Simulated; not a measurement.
Saddle point of C₂H₉ClSi, closed shell (C₂H₇ClSi (CC[SiH2]Cl) + H₂ → SiH₃Cl ([SiH3][Cl]) + C₂H₆ (CC); bonds formed: Si1–H8, C2–H7; bonds broken: Si1–C2, H7–H8), PBE0-D4/def2-TZVP structure:

Si1  (-0.611, 0.890, 0.763)
C2  (0.521, -0.743, 0.000)
C3  (0.248, -0.632, -1.494)
H4  (-1.822, 0.110, 0.436)
H5  (0.092, 1.823, -0.136)
Cl6  (-1.554, 2.302, 2.051)
H7  (0.550, -0.030, 1.354)
H8  (0.334, 0.545, 2.126)
H9  (0.111, -1.680, 0.394)
H10  (1.610, -0.775, 0.162)
H11  (-0.826, -0.565, -1.696)
H12  (0.720, 0.257, -1.920)
H13  (0.627, -1.502, -2.039)
(Å)

Energies are electronic, without zero-point energy. Barriers and step energies count from the start structure reached by relaxing down the imaginary mode; all methods use the PBE0-D4 structures, on which another method's saddle can fall below an end. Computed with an electronic-structure code (basis: def2-TZVPP, with def2-QZVPP for the basis limit); correlated methods freeze the cores. B3LYP uses VWN-RPA correlation. Extrapolation: Hartree–Fock as exp(−7.88 √X), correlation as X^−2.97.

```
      method  barrier (kJ/mol)  step energy (kJ/mol)
       SPW92             211.9                 -21.0
      PBE-D4             250.0                 -20.6
     BLYP-D4             275.8                 -23.2
   r2SCAN-D4             265.3                 -22.4
      B97M-V             274.0                 -28.0
     PBE0-D4                 ?                 -23.8
    B3LYP-D4                 ?                 -26.7
  r2SCAN0-D4             276.5                 -24.8
    BHLYP-D4             307.0                 -31.4
CAM-B3LYP-D4             292.2                 -29.6
     wB97X-V             291.6                 -26.3
     wB97M-V             287.0                 -23.6
      B2PLYP             292.8                 -28.8
    PBE-QIDH                 ?                 -24.7
  RPA on PBE             294.5                 -28.6
          HF             361.9                 -45.9
         MP2             290.8                 -20.1
        CCSD             303.5                 -30.5
     CCSD(T)             293.5                 -26.4
```

Problem. Fill in the withheld barriers. (An estimate is asked for; the value comes from the calculation.)

Solution. By the calculation: PBE0-D4 266.8; PBE-QIDH 282.7; B3LYP-D4 286.8 kJ/mol. Each is the energy of the saddle less that of the start structure, by the same method.

For comparison, the barrier by CCSD(T) at an estimated basis limit (MP2 extrapolated from triple and quadruple zeta, plus CCSD(T) − MP2 in triple zeta) is 290.0 kJ/mol.

The T1 diagnostic stays at or below 0.010.

Labels in which every atom is bracketed show which atoms are joined, not bond orders.

For scale, one of the runs: CCSD(T)/def2-TZVPP, 272 basis functions, launched by `dft run in.yaml --threads 8 --pin off --events-out ev --progress --plain --max-ram 19148MiB`. Hardware: 8 CPU threads of an Intel Xeon 6975P-C, shared host. Wall time 28 s; peak host memory 7.5 GiB.
